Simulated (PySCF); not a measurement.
**Shieldings and the share of exact exchange**

Molecule: `CC(=O)[SiH2][AsH2]`, C$_{2}$H$_{7}$AsOSi.

Mapped SMILES: `[CH3:1][C:2](=[O:3])[SiH2:4][AsH2:5]`; H(Xn) means a hydrogen on atom n.

GIAO shieldings (ppm, equivalent atoms averaged) in PySCF 2.14 on the PBE0-D3(BJ)/def2-SVP geometry, basis pcSseg-1, gas phase, non-relativistic:

| functional | exact exchange (%) | σ(C1) | σ(Si4) |
| --- | --- | --- | --- |
| BLYP | 0 | 134.9 | 373.7 |
| BP86 | 0 | 138.7 | 384.3 |
| PBE | 0 | 139.2 | 387.2 |
| B3LYP | 20 | 139.3 | 385.0 |
| PBE0 | 25 | 144.3 | 400.4 |
| BHandHLYP | 50 | 145.2 | 402.4 |
| HF | 100 | 154.7 | 434.9 |

Problem. Fit each shielding as a line in the percentage of exact exchange.

Solution. σ(C1) = 137.6 + 0.17 x (rms 1.7 ppm); σ(Si4) = 380.9 + 0.52 x (rms 5.5 ppm). The functionals also differ in their semilocal parts, which the line can't hold; Hartree–Fock has no correlation at all.

Problem. What does the line predict for mPW1PW91 (25 %), and what does the run give?

Solution. σ(C1): 141.8 predicted, 143.5 computed; σ(Si4): 393.9 predicted, 397.4 computed ppm.

Cost: 8 timed runs behind this (inputs of 12 atoms) took 8.4 to 21 s of wall time each (median 14 s), on one thread of Arm Neoverse V1 or Arm Neoverse V2. For example: HF/pcSseg-1 NMR shielding, 8.4 s; PBE/pcSseg-1 NMR shielding, 21 s. This isn't a like-for-like benchmark. The hosts were shared with other jobs, which can slow a run.
